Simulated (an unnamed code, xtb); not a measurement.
One start, two levels: Ge(Me)4 (intended: SMILES [CH3][Ge]([CH3])([CH3])[CH3]), positions of C1 and Ge2 exchanged.

```xyz
17

C     -0.0001     0.0025    -0.0007
Ge     0.5039    -1.4246    -1.2882
C     -1.9724    -0.0061     0.2612
C      0.8967    -0.3341     1.7429
C      0.5732     1.7660    -0.7153
H      0.1941    -2.4008    -0.9237
H      1.5808    -1.4454    -1.4388
H      0.0300    -1.2567    -2.2513
H     -2.3115     0.9393     0.6799
H     -2.2668    -0.8018     0.9425
H     -2.4877    -0.1606    -0.6851
H      0.6085    -1.3048     2.1372
H      1.9760    -0.3217     1.6290
H      0.6241     0.4228     2.4729
H      1.6371     1.7673    -0.9309
H      0.0433     2.0014    -1.6334
H      0.3708     2.5573     0.0019
```
Charge 0, spin multiplicity 1.

With GFN2-xTB in xtb the first stationary point (minimum) lies 418.9 kcal/mol below the start; it is the isomer that the exchange sets up (against the intended structure: lost C1–H6, C1–H7, C1–H8, Ge2–C3 …; formed C1–C3, C1–C4, C1–C5, Ge2–H6 …), SMILES C[C](C)(C)[GeH3]; point group C3v.

What does PBE0/def2-TZVP, restricted in the unnamed code give from the same start?

The same connectivity: the first stationary point (minimum) lies 358.4 kcal/mol below the start; it is again that isomer (against the intended structure: lost C1–H6, C1–H7, C1–H8, Ge2–C3 …; formed C1–C3, C1–C4, C1–C5, Ge2–H6 …), SMILES C[C](C)(C)[GeH3]; point group C3v.
Bonds (Å): C1–Ge2 1.982, C1–C3 1.525, C1–C4 1.525, C1–C5 1.525, Ge2–H6 1.542, Ge2–H7 1.542, Ge2–H8 1.542, C3–H9 1.097, C3–H10 1.094, C3–H11 1.094, C4–H12 1.094, C4–H13 1.094, C4–H14 1.097, C5–H15 1.094 (the first ones only); angles (°): Ge2–C1–C3 108.9, Ge2–C1–C4 109.0, Ge2–C1–C5 109.0, C3–C1–C4 110.0, C3–C1–C5 110.0, C4–C1–C5 110.0, C1–Ge2–H6 110.3, C1–Ge2–H7 110.3, C1–Ge2–H8 110.3, H6–Ge2–H7 108.6, H6–Ge2–H8 108.6, H7–Ge2–H8 108.6, C1–C3–H9 110.1, C1–C3–H10 111.9 (the first ones only). The multiplicity was held at 1; other spin states were not compared, and one may lie lower.
PBE0: Another start of this set ends 24.0 kcal/mol lower at this level (the intended structure, SMILES [CH3][Ge]([CH3])([CH3])[CH3]; Td). Bonds are judged by distance (1.2 times the sum of covalent radii, 1.32 for bridging hydrogen, 1.5 where pieces are held stiffly; atoms across a flat four-ring of two O, N, S or halogen bridges, and doubly bridged s-block atoms, are not joined).
